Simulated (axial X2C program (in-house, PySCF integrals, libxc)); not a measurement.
## Curves of HDsH from open-shell CI on d8 s0

Calculated with an in-house all-electron X2C program for linear molecules (integrals from PySCF): two-component X2C with atomic mean-field Coulomb and Gaunt terms, basis H dyall-v3z, Ds dyall-v3z (cores contracted in-house). Orbitals come from Hartree–Fock averaged over the configuration Ds d8 s0; CI then distributes these electrons over the d, s shells of Ds.

Scan along the symmetric stretch (R is each bond); masses H 1.008 u, Ds 281 u (mass number), H 1.008 u. Energies in cm⁻¹ from the lowest point; levels are followed by energy order within each Ω. Lowest level at 1.680 Å: 100% d8.

```csv
R (Å),(1)Ω=4,(1)Ω=0,(1)Ω=1,(1)Ω=3,(1)Ω=2
1.562,2282,3825,5297,8608,9175
1.621,425,2085,3473,6556,7049
1.680,0,1737,3065,5946,6371
1.747,858,2644,3922,6599,6951
1.814,2759,4594,5871,8358,8682
1.890,5844,7693,8957,11263,11540
1.982,10485,12333,13580,15684,15913
```

Task: Fit the curves (1)Ω=4, (1)Ω=0, (1)Ω=3 near their minima.

Result: From the open-shell CI curves, Te from the lowest:

```json
{"level": "(1)Ω=4", "Te (cm⁻¹)": "0", "Re (Å)": "1.670", "ωe (cm⁻¹)": "2353.8"}
{"level": "(1)Ω=0", "Te (cm⁻¹)": "1722", "Re (Å)": "1.667", "ωe (cm⁻¹)": "2350.8"}
{"level": "(1)Ω=3", "Te (cm⁻¹)": "5954", "Re (Å)": "1.680", "ωe (cm⁻¹)": "2335.0"}
```

Without dynamic correlation distances can be off by several hundredths of an Å (long for ionic bonds, short for multiple bonds) and the wavenumbers are rough.

The 5 lowest curves are shown; the next is (2)Ω=0, from 7126 cm⁻¹.

There is no dynamic correlation: spin–orbit spacings and, for f shells, spacings inside one term are the most reliable numbers, splittings between terms come out too wide, and energies between configurations are not reliable, so the lowest level need not be the ground state of the molecule. For d shells the ligand-field splittings (σ, π, δ) and their order can be off by a thousand cm⁻¹ or more. At most 4 roots were kept for each Ω > 0 (twice that for Ω = 0) within 3.2 eV of the lowest, so higher up levels can be missing between those listed; levels with Ω > 0 are doubly degenerate and listed once, Ω = 0 levels singly. Some active spinors are only partly of the character that their shell is named for, so the shell names and counts are nominal. States that fill the shells left empty in the average are placed too high. The molecule was held linear; bending was not examined.

Time and hardware: 9 timed runs behind this (inputs of 3 atoms) took 2.6 to 58 s of wall time each (median 3.3 s), on one thread of Arm Neoverse N1. The hosts were shared with other jobs.
